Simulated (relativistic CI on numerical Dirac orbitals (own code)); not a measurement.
# Forbidden lines of Hs VIII

These numbers are calculated, not measured: Dirac-Coulomb-Breit CI, separate exchange-only KLI orbitals for each configuration, model QED (radiative potential, 1s self-energy scaled to tabulated hydrogen-like ionisation energies), unscaled Slater integrals (own radial code, finite nucleus).

CI space (outside the closed core [Xe] 4f14 5d10 6s2): 5f¹⁴6p⁶6d, 5f¹⁴6p⁶7s, 5f¹⁴6p⁶6f, 5f¹⁴6p⁶7p, 5f¹⁴6p⁵6d², 5f¹⁴6p⁶6g, 5f¹⁴6p⁶7d, 5f¹⁴6p⁶8s, 5f¹³6p⁶6d², 5f¹⁴6p⁶8p, 5f¹⁴6p⁶5g, 5f¹³6p⁶6d7s. Double excitations out of closed p, d and f shells are left out; levels of such configurations are missing from the list, as are those of other unlisted configurations, and high levels can miss mixing partners.

```csv
λ vac (Å),Lower,Upper,Type,A (s⁻¹),E lower (eV),E upper (eV)
1243.4,5f¹⁴6p⁶6d ²D3/2 [1],5f¹⁴6p⁶7s ²S1/2 [3],E2,1.38e+03,0.0000,9.9711
1549.9,5f¹⁴6p⁶6f ²F°7/2 [9],5f¹⁴6p⁵6d² ²G°9/2 [38],M1,2.34e+01,38.3798,46.3794
1735.1,5f¹⁴6p⁶6d ²D5/2 [2],5f¹⁴6p⁶7s ²S1/2 [3],E2,4.60e+02,2.8254,9.9711
1881.5,5f¹⁴6p⁵6d² ⁴G°7/2 [11],5f¹³6p⁶6d² ⁴F°9/2 [40],M1,6.05e+00,40.0848,46.6744
1937.1,5f¹⁴6p⁶6f ²F°7/2 [9],5f¹⁴6p⁵6d² ²G°9/2 [31],M1,4.81e+00,38.3798,44.7803
1969.7,5f¹⁴6p⁵6d² ⁴G°7/2 [11],5f¹⁴6p⁵6d² ²G°9/2 [38],M1,3.05e+01,40.0848,46.3794
1994.8,5f¹⁴6p⁵6d² ⁴G°11/2 [19],5f¹³6p⁶6d² ⁴I°9/2 [57],M1,1.45e+01,42.4270,48.6425
2581.2,5f¹⁴6p⁵6d² ⁴D°7/2 [14],5f¹⁴6p⁵6d² ²G°9/2 [38],M1,2.02e+01,41.5761,46.3794
2585.5,5f¹⁴6p⁵6d² ⁴G°9/2 [15],5f¹⁴6p⁵6d² ²G°9/2 [38],M1,4.03e+01,41.5839,46.3794
2850.1,5f¹³6p⁶6d² ²I°11/2 [26],5f¹³6p⁶6d² ⁴I°9/2 [57],M1,4.07e+02,44.2924,48.6425
3137.0,5f¹⁴6p⁵6d² ⁴G°11/2 [19],5f¹⁴6p⁵6d² ²G°9/2 [38],M1,1.90e+01,42.4270,46.3794
3165.2,5f¹³6p⁶6d² ²F°7/2 [23],5f¹³6p⁶6d² ²H°9/2 [50],M1,9.21e+00,43.7968,47.7139
3204.8,5f¹³6p⁶6d² ²I°11/2 [26],5f¹³6p⁶6d² ⁴G°11/2 [53],M1,8.11e+01,44.2924,48.1611
3604.3,5f¹⁴6p⁵6d² ²G°7/2 [20],5f¹⁴6p⁵6d² ²G°9/2 [38],M1,7.95e+01,42.9395,46.3794
3623.7,5f¹³6p⁶6d² ²I°11/2 [26],5f¹³6p⁶6d² ²H°9/2 [50],M1,9.24e+01,44.2924,47.7139
3645.5,5f¹³6p⁶6d² ²G°9/2 [27],5f¹³6p⁶6d² ²H°9/2 [50],M1,1.09e+02,44.3129,47.7139
3664.1,5f¹⁴6p⁵6d² ⁴G°9/2 [15],5f¹⁴6p⁵6d² ²H°11/2 [32],M1,8.91e+01,41.5839,44.9677
3869.5,5f¹⁴6p⁵6d² ⁴D°7/2 [14],5f¹⁴6p⁵6d² ²G°9/2 [31],M1,6.35e+01,41.5761,44.7803
3879.0,5f¹⁴6p⁵6d² ⁴G°9/2 [15],5f¹⁴6p⁵6d² ²G°9/2 [31],M1,1.75e+01,41.5839,44.7803
4308.7,5f¹³6p⁶6d² ²F°7/2 [23],5f¹³6p⁶6d² ⁴F°9/2 [40],M1,1.03e+02,43.7968,46.6744
4314.6,5f¹³6p⁶6d² ²I°11/2 [26],5f¹³6p⁶6d² ⁴H°11/2 [46],M1,2.09e+01,44.2924,47.1660
4345.6,5f¹³6p⁶6d² ²G°9/2 [27],5f¹³6p⁶6d² ⁴H°11/2 [46],M1,1.07e+02,44.3129,47.1660
4388.1,5f¹⁴6p⁶6d ²D3/2 [1],5f¹⁴6p⁶6d ²D5/2 [2],M1,1.27e+02,0.0000,2.8254
4879.9,5f¹⁴6p⁵6d² ⁴G°11/2 [19],5f¹⁴6p⁵6d² ²H°11/2 [32],M1,4.01e+01,42.4270,44.9677
4940.4,5f¹³6p⁶6d² ²I°11/2 [26],5f¹³6p⁶6d² ⁴I°13/2 [42],M1,1.58e+02,44.2924,46.8020
5250.4,5f¹³6p⁶6d² ²G°9/2 [27],5f¹³6p⁶6d² ⁴F°9/2 [40],M1,8.25e+00,44.3129,46.6744
5279.5,5f¹³6p⁶6d² ⁴D°7/2 [41],5f¹³6p⁶6d² ⁴F°9/2 [64],M1,3.50e+01,46.7198,49.0683
6735.6,5f¹⁴6p⁵6d² ²G°7/2 [20],5f¹⁴6p⁵6d² ²G°9/2 [31],M1,1.56e+01,42.9395,44.7803
8006.6,5f¹³6p⁶6d² ⁴H°11/2 [46],5f¹³6p⁶6d² ⁴H°13/2 [59],M1,2.42e+01,47.1660,48.7146
8270.4,5f¹⁴6p⁵6d² ⁴G°7/2 [11],5f¹⁴6p⁵6d² ⁴G°9/2 [15],M1,4.43e+01,40.0848,41.5839
```

Terms are leading LS components. Brackets give the number of a level in order of energy, since labels repeat. The list gives strong lines, with weight on those to low levels. Levels whose partners in the same complex of configurations lie outside the list can be far off, and so can their lines. Rates are taken at the computed energies, electric ones in the length gauge.

At this charge configurations can still be misplaced by up to about 7 % of their energy. Levels and lines within the n = 5 or 6 shells can be off by up to 10 % or somewhat more, and those that change n by about 2 %, since core polarisation is missing. Levels that differ in their count of f electrons can be misplaced by several ten thousand cm⁻¹, since the correlation energy of f electrons is missing or only estimated; rates across such gaps can be off by orders of magnitude.

LS names give the leading component of a level, which can be under half, so a name can repeat, a term be missing and a line seem to break the LS rules.

Time and hardware: the run behind this took 1.8 s of wall time on one thread of Arm Neoverse V1. The host was shared, so the time is rough.
